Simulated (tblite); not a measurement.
C₆H₃ClP₂.
SMILES: `C#Cc1ccpc(Cl)p1`

Computed with GFN2-xTB (tblite): harmonic, unscaled wavenumbers at the GFN2-xTB geometry, gas phase. This tight-binding method is rough: wavenumbers can miss measured ones by several per cent, in bad cases by 10 to 20.

Harmonic wavenumbers (cm⁻¹): 76.4, 103.8, 109.4, 201.6, 220.7, 281.4, 312.8, 324.5, 415.4, 420.5, 493.6, 522.4, 620.9, 645.2, 659.0, 702.0, 779.2, 814.3, 826.8, 902.4, 1006.8, 1120.7, 1201.7, 1282.5, 1391.2, 1468.1, 2232.7, 3025.1, 3040.9, 3392.8.

A = 1888, B = 730.7, C = 526.8 MHz; mass 171.940 u (most abundant isotopes); point group Cs, symmetry number 1.

Question: Zero-point energy?

Answer: ½Σν̃ = 14297 cm⁻¹ = 171.03 kJ/mol.

Question: Give the ideal-gas entropy at 273.15 K and 1 bar in the rigid-rotor, harmonic-oscillator model (classical rotation).

Answer: Translation 171.23, rotation 126.40, vibration 92.53: S = 390.2 J/(mol K).

Question: And Cp and H(273.15 K) − H(0)?

Answer: Cp = 138.73 J/(mol K), of which vibrations give 105.48 (their classical limit is 30 R = 249.4); H(273.15 K) − H(0) = 23.37 kJ/mol without the zero-point energy, 14.29 from vibrations.

Question: What must be added to the electronic energy to get the Gibbs energy at 273.15 K and 1 bar?

Answer: ZPE + [H(273.15 K) − H(0)] − T·S = 171.03 + 23.37 − 106.57 = 87.83 kJ/mol.

Question: Which modes carry the vibrational entropy at 273.15 K?

Answer: 76.4 cm⁻¹: 15.94; 103.8 cm⁻¹: 13.44; 109.4 cm⁻¹: 13.01; 201.6 cm⁻¹: 8.20; 220.7 cm⁻¹: 7.52; 281.4 cm⁻¹: 5.76 J/(mol K); the other 24 give 28.66 together.

Question: How do the functions run with temperature in this model?

Answer: 
```
T (K)  S (J/(mol K))  Cp (J/(mol K))  H − H(0) (kJ/mol)  G − H(0) (kJ/mol)  ln q(vib)
  100          288.7            71.1               4.91             -23.96       1.04
  200          351.1           112.7              14.15             -56.06       3.16
  300          403.6           147.1              27.21             -93.85       5.45
  500          490.4           192.2              61.60            -183.60       9.95
  800          589.1           226.3             124.99            -346.28      15.97
 1000          641.1           239.5             171.66            -469.44      19.47
```

q(vib) and H(0) count from the zero-point level.

Hindered rotation and anharmonicity are outside this model.

The GFN2-xTB harmonic vibrations run behind this (12 atoms in its input) needed 0.51 s of wall time on one thread of Arm Neoverse V1. The host was shared with other jobs.
